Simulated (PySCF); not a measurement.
## Zero-point energy and free energy from harmonic frequencies

System: BFO, charge -1, doublet, at the geometry optimised at the base level (a state made from the parent by changing its charge; the spin is typed, not shown lowest). Level: HF/6-31G*, frequencies (PySCF). Sums are taken with unrounded values, so a last digit can differ.

Electronic energy -199.020061 Eh; harmonic frequencies (cm⁻¹, unscaled): 578, 976, 1747. At 298.15 K and 1 atm the ideal-gas enthalpy is -199.008549 Eh and the entropy 59.83 cal/(mol K).

Task: Work out the zero-point energy, the thermal part of the enthalpy and the Gibbs energy.

Result: The frequencies add up to 3301 cm⁻¹; half of that over 219474.6 cm⁻¹/Eh is 0.00752 Eh = 4.72 kcal/mol (the program: 4.72). H - E - ZPE = 2.50 kcal/mol comes from translation, rotation, pV and thermally filled vibrations (RT = 0.592 kcal/mol). TS = 298.15 × 59.83/1000 = 17.84 kcal/mol = 0.02842 Eh, so G = H - TS = -199.03697 Eh.
